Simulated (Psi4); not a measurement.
Ga, charge +1, singlet.

Here is a job for Psi4.
```
memory 2 GB

molecule {
1 1
Ga    0.00000000    0.00000000    0.00000000
}

set {
  basis 6-311g**
  scf_type pk
  puream true
  d_convergence 1e-8
  dft_radial_points 99
  dft_spherical_points 590
}

energy('b3lyp')
print_variables()
```

What does this run give for the total energy, number of basis functions?


```yaml
total_energy: -1924.6028 Eh
number_of_basis_functions: 44
```
